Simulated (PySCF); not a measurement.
The PySCF input:
```python
from pyscf import gto, scf, dft

mol = gto.M(
    atom='''
C    -0.00000000   -0.00000000   -0.17147693
H     0.00000000    0.00000000    1.32894619
''',
    basis='sto-3g',
    charge=1,
    verbose=4,
)

mf = dft.RKS(mol)
mf.xc = 'b3lyp'
mf.kernel()
mo_i, mo_e, stable_i, stable_e = mf.stability(internal=True, external=True, return_status=True, nroots=6, tol=1e-6)
print('internally stable:', stable_i, ' externally stable:', stable_e)
if not stable_e:
    umf = mf.to_uhf() if not hasattr(mf, 'xc') else mf.to_uks()
    umf.scf_summary = {}
    umf.kernel(umf.make_rdm1(mo_e, umf.mo_occ))
```

Question: What does the restricted solution (RKS, before the stability analysis) give for the Mulliken (on the basis functions themselves) charges in atom order, number of basis functions, nuclear repulsion energy, total energy, HOMO energy, HOMO-LUMO gap?

Answer: 
```json
{
 "Mulliken (on the basis functions themselves) charges in atom order": "C1 0.72, H2 0.28",
 "number_of_basis_functions": "6",
 "nuclear_repulsion_energy": "2.1161 Eh",
 "total_energy": "-37.6079 Eh",
 "HOMO energy": "-18.00 eV",
 "HOMO-LUMO gap": "4.33 eV"
}
```

This restricted solution is internally stable but externally unstable: the unrestricted run that follows ends lower, at -37.6095 Eh, with broken spin symmetry (⟨S²⟩ = 0.26).
